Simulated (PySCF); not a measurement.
The vertical singlet excitations below were computed for one of the candidates. Method: TDDFT B3LYP/def2-SVPD, vertical, gas phase, core orbitals frozen in the response in PySCF 2.14.0, density-fitted response routines. Geometries: GFN2-xTB, one conformer each.

```csv
state,ν̃ (cm⁻¹),f,"main configurations (H = HOMO, L = LUMO)"
S1,33270,0.0006,H-1→L (91%)
S2,39350,0.111,"H-2→L (61%), H→L (35%)"
S3,43070,0.403,"H→L (54%), H-2→L (31%)"
S4,45910,0.0038,"H→L+1 (79%), H→L+2 (16%)"
S5,51350,0.0086,"H→L+2 (70%), H→L+3 (15%), H→L+1 (12%)"
S6,53490,0.0003,H-3→L (98%)
S7,53780,0.019,"H→L+3 (66%), H-2→L+1 (10%)"
S8,55220,0.066,"H-1→L+1 (38%), H-1→L+2 (23%), H-2→L+1 (14%)"
```

Question: Which structure fits? All have the formula C6H8O.
A. `C/C=C1C=C/1OC`
B. `O[C@@H]1[C@H]2C=CC[C@@H]12`
C. `C=C=C=CCOC`
D. `CC=C=CC(C)=O`
E. `OCC1C=CC=C1`

Answer: C. Its S1 lies at 4.12 eV; the nearest of the others has S1 at 3.75 eV. S1 is HOMO-1→LUMO (91%). Löwdin shares by element: HOMO carbon 79% or more (atoms not listed hold the other 21%); LUMO carbon 82% or more (atoms not listed hold the other 18%). At the same level the other candidates give, for their lowest levels:
- `O[C@@H]1[C@H]2C=CC[C@@H]12`: 5.62 eV (f 0.051); 5.74 eV (f 0.053); 6.12 eV (f 0.005); 6.42 eV (f 0.015); 6.63 eV (f 0.015); T1 4.10 eV; HOMO -6.23, LUMO 0.06 eV
- `OCC1C=CC=C1`: 4.81 eV (f 0.056); 5.59 eV (f 0.014); 6.01 eV (f 0.012); 6.46 eV (f 0.024); 6.52 eV (f 0.013); T1 3.03 eV; HOMO -6.35, LUMO -1.10 eV
- `C/C=C1C=C/1OC`: 4.59 eV (f 0.027); 4.70 eV (f 0.002); 5.24 eV (f 0.002); 5.63 eV (f 0.001); 5.69 eV (f 0.000); T1 3.49 eV; HOMO -5.22, LUMO 0.11 eV
- `CC=C=CC(C)=O`: 3.75 eV (f 0.000); 4.98 eV (f 0.000); 5.76 eV (f 0.065); 6.25 eV (f 0.317); 6.26 eV (f 0.019); T1 3.31 eV; HOMO -6.91, LUMO -1.68 eV

Conformer computed: `[CH2:1]=[C:2]=[C:3]=[CH:4][CH2:5][O:6][CH3:7]`: C3–C4–C5–O6 -139°, C4–C5–O6–C7 -179°.
Triplets come from the Tamm–Dancoff approximation.

Cost: 5 timed runs behind this (TDDFT B3LYP/def2-SVPD; inputs of 15 atoms) took 28 to 41 s of wall time each (median 29 s), on one thread of Intel Xeon 6975P-C (where recorded). Some hosts were shared with other jobs, which can slow a run.
